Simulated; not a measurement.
Results of a calculation; reference values are marked as such.
Pu I, 94 electrons, occupied as [Xe] 4f14 5d10 5f6.25 6s1.75 6p6 7s2 (fractional occupations, a model configuration). Code: a radial shooting solver on a logarithmic mesh with Libxc functionals. Model: scalar-relativistic Kohn-Sham, HCTH/407, spin-polarised, spherical densities, point nucleus; open shells are filled with parallel spins first (spin-orbit coupling, left out, can overturn this in heavy ions).

X-ray form factor f0, the Fourier transform of the density (f0(0) = 94):

sin(theta)/lambda (1/angstrom)  f0 (electrons)
0.05                                    92.328
0.1                                     88.500
0.15                                    84.005
0.2                                     79.358
0.25                                    74.783
0.3                                     70.452
0.4                                     62.853
0.5                                     56.600
0.6                                     51.333
0.8                                     42.855
1                                       36.417
1.25                                    30.207
1.5                                     25.226
2                                       18.223

Timing: the calculation behind this took 0.44 s of wall time on one thread (processor not recorded).
